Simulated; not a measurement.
Species: Pa65+. Configuration: [Ar] 3d8.

Calculated with a radial shooting solver on a logarithmic mesh with Libxc functionals: Dirac Kohn-Sham, exchange-only PBE, spin-unpolarised, spherical densities, finite nucleus; open shells fill j = l - 1/2 first; Fermi nuclear charge, rms radius 5.6995 fm.

Energy parts (eV):
part                   energy
total              -632786.68
kinetic             788124.47
electron-nucleus  -1501241.52
Hartree              88457.83
exchange             -8127.46

Orbitals (lengths in bohr, moments of r in powers of bohr; <r^-3> diverges for s and p1/2):
orbital  occ.  eigenvalue (eV)  <r^-3>
1s1/2       2        -117084.7       -
2s1/2       2        -25291.57       -
2p1/2       2        -24585.72       -
2p3/2       4        -20932.18   34260
3s1/2       2        -9288.869       -
3p1/2       2        -8983.664       -
3p3/2       4        -8084.913    9144
3d3/2       4        -7624.418    1638
3d5/2       4        -7435.298    1272
4s1/2       0        -4716.114       -
4p1/2       0        -4582.387       -
4p3/2       0        -4254.367    3472

The highest occupied level is 3d5/2 at -7435.3 eV. The density falls to 0.001 e/bohr^3 at r = 0.51 bohr.

Time and hardware: the run behind this took 0.08 s of wall time on one thread (processor not recorded).
